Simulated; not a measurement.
Q: The table gives one normalised radial function P(r) = r R(r) of Po49+ in [Ar] 3d10 4s2 4p5 (r in bohr). Calculated with a radial shooting solver on a logarithmic mesh with Libxc functionals: scalar-relativistic Kohn-Sham, r2SCAN, spin-polarised, spherical densities, finite nucleus; open shells are filled with parallel spins first (spin-orbit coupling, left out, can overturn this in heavy ions); meta-GGA in the generalised Kohn-Sham scheme; Fermi nuclear charge, rms radius 5.5628 fm.

r          P
0.0008561   0.0069
0.0009653   0.0084
0.00108     0.0100
0.001217    0.0122
0.001373    0.0148
0.001547    0.0180
0.001745    0.0219
0.001967    0.0266
0.002218    0.0323
0.002501    0.0392
0.00282     0.0475
0.003154    0.0569
0.003556    0.0688
0.004009    0.0832
0.004521    0.1004
0.005097    0.1209
0.005747    0.1452
0.006479    0.1739
0.007306    0.2075
0.008237    0.2466
0.009213    0.2885
0.01039     0.3395
0.01171     0.3969
0.01321     0.4604
0.01489     0.5292
0.01679     0.6021
0.01893     0.6765
0.02134     0.7489
0.02406     0.8146
0.02691     0.8643
0.03035     0.8977
0.03421     0.9021
0.03858     0.8677
0.04349     0.7853
0.04904     0.6472
0.05529     0.4494
0.06234     0.1939
0.07029    -0.1089
0.07862    -0.4164
0.08864    -0.7428
0.09995    -1.0256
0.1127     -1.2175
0.1271     -1.2719
0.1433     -1.1523
0.1615     -0.8443
0.1821     -0.3643
0.2053      0.2354
0.2297      0.8306
0.259       1.4108
0.292       1.8340
0.3292      2.0295
0.3712      1.9781
0.4185      1.7177
0.4718      1.3306
0.532       0.9155
0.5998      0.5551
0.6709      0.3077
0.7564      0.1415
0.8529      0.0552
0.9616      0.0179
1.084       0.0047

Which n and l does it have? It may be an empty orbital.

A: n = 4, l = 1: the number of nodes gives n - l - 1 = 2, the rise at small r (about r^(l+1), flatter next to the nucleus through relativity) gives l, and the extent must fit the shell. The curve is that of 4p down; the table hardly tells the two spins apart. 4p down: eigenvalue -2830.2 eV, 2 radial nodes at r = 0.0674, 0.196 bohr, <r> = 0.345 bohr, 90 % of the charge inside 0.491 bohr.

Run time: the run behind this took 0.15 s of wall time on one thread (processor not recorded).
